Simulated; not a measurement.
Task: These are the eigenvalues of the occupied orbitals of an atom or ion with whole-number occupations (eV). All-electron calculation, Dirac Kohn-Sham, PBE, spin-unpolarised, spherical densities, finite nucleus; Fermi nuclear charge, rms radius of each element as measured or else 0.836 A^(1/3) + 0.57 fm. Program: a radial shooting solver on a logarithmic mesh with Libxc functionals.

1s1/2: -115645.5
2s1/2: -21600.04
2p1/2: -20850.88
2p3/2: -17024.21
3s1/2: -5452.561
3p1/2: -5106.808
3p3/2: -4225.188
3d3/2: -3669.151
3d5/2: -3490.210
4s1/2: -1389.088
4p1/2: -1232.307
4p3/2: -1002.490
4d3/2: -750.5223
4d5/2: -708.2367
4f5/2: -377.1960
4f7/2: -366.1815
5s1/2: -308.3069
5p1/2: -247.3320
5p3/2: -193.0308
5d3/2: -103.3171
5d5/2: -95.2599
6s1/2: -47.5092
6p1/2: -29.9045
6p3/2: -21.0499
7s1/2: -4.2357
5f5/2: -3.7138
5f7/2: -2.8841
6d3/2: -2.6423
6d5/2: -2.1510

Which element is it, and in what charge state? The configuration may be excited. Open shells, if any, are shared by 2j + 1.

Result: Z = 92, uranium, charge 0: U in [Rn] 5f3 6d1 7s2. The list shows which subshells hold electrons but not how many an open one holds; the 1s level, -4249.9 hartree, gives Z - s = 92.2 by -(Z - s)^2/2, which with screening and relativity narrows Z to a few neighbours, and the depths of the outer levels then fix element, charge and occupations together.

Cost: the calculation behind this needed 0.2 s (wall time) on one thread (processor not recorded).
